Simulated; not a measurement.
Mulliken charges of CH₄GaNSe, SMILES `[NH2][Ga]1[CH2][Se]1` from PBE/def2-TZVPP (PBE0-D4/def2-TZVP geometry).

| atom | x (Å) | y (Å) | z (Å) | charge (e) |
| --- | --- | --- | --- | --- |
| N1 | -0.979 | 1.720 | -0.326 | -0.351 |
| Ga2 | -0.193 | 0.116 | -0.196 | 0.288 |
| C3 | 0.863 | -1.276 | 0.604 | -0.323 |
| Se4 | -0.063 | -1.988 | -1.093 | -0.210 |
| H5 | -1.447 | 1.995 | -1.173 | 0.168 |
| H6 | -0.640 | 2.512 | 0.195 | 0.163 |
| H7 | 1.943 | -1.283 | 0.499 | 0.131 |
| H8 | 0.517 | -1.795 | 1.491 | 0.133 |

Problem. By hand: the dipole of these point charges (1 e Å = 4.8032 D).

Solution. Σ q r = (-0.002, 0.597, 0.191) e Å, of length 0.627 e Å = 3.01 D.

Problem. How does the dipole of the full density compare? (Best estimate.)

Solution. The calculation gave: (0.023, 0.666, 0.189) e Å, 3.33 D; the point charges give 0.90 times that, at 3° from its direction.

Point charges leave out the atoms' own dipoles, such as those of lone pairs, and Mulliken's split depends on the basis, so the close match here is no proof of good charges.

Wall times of runs on this molecule (8 atoms): PBE0-D4/def2-TZVPP single point, 3 s; PBE0-D4/def2-TZVP relaxation, 32 s; PBE0-D4/def2-TZVP vibrational analysis, 2 min. They ran on 4 threads of Arm Neoverse V2. The hosts were shared, and the program was a development build.
